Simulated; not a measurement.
Ionisation of the lawrencium ion Lr7+, [Rn] 5f10, to [Rn] 5f9 as the strength of local exchange is varied. Method: scalar-relativistic Kohn-Sham, Slater X-alpha exchange (alpha = 2/3 is LDA exchange), no correlation, spin-polarised, spherical densities, point nucleus; open shells are filled with parallel spins first (spin-orbit coupling, left out, can overturn this in heavy ions); computed with a radial shooting solver on a logarithmic mesh with Libxc functionals.

alpha,E(Lr7+) (hartree),exchange (hartree),IE (eV),-e of the level emptied (eV),<r> of it (bohr)
0.554,-37414.1189,-455.7075,117.70,107.16 (5f),0.8971
0.557,-37416.6130,-458.2056,117.82,107.27 (5f),0.8968
0.667,-37508.1795,-550.0287,122.16,111.52 (5f),0.8866
0.684,-37522.3505,-564.2587,122.84,112.18 (5f),0.8850
0.726,-37557.3842,-599.4602,124.52,113.83 (5f),0.8812
0.991,-37779.1787,-823.0404,135.46,124.55 (5f),0.8584
1.025,-37807.7289,-851.9105,136.90,125.97 (5f),0.8556

NIST Atomic Spectra Database: 121 +/- 2.1 eV (theoretical). The Delta-SCF value meets it near alpha = 0.64. Open shells are spherical and high-spin; term and fine-structure splittings are not resolved. Spin-orbit splitting is averaged out at the scalar-relativistic level.

Timing: 14 timed runs behind this took 0.37 to 0.48 s of wall time each (median 0.39 s), on one thread (processor not recorded).
